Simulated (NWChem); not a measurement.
|  | SMILES | formula | geometry optimised at |
|---|---|---|---|
| A | B | BH3 | PBE0/def2-SVP |
| B | C=CC1CC1 | C5H8 | PBE0/def2-SVP |
| C | ICI | CH2I2 | PBE0/def2-SVP |
| D | NB(F)C=C=CF | C3H4BF2N | PBE0/def2-SVP |

Task: Rank by dipole moment, lowest first, as NWChem gives it at B3LYP/def2-SVP; def2 core potentials past Kr. Flexible species stand in one conformer each, which need not be the lowest.

Result: A (0.00 D), B (0.55 D), C (1.10 D), D (1.90 D)
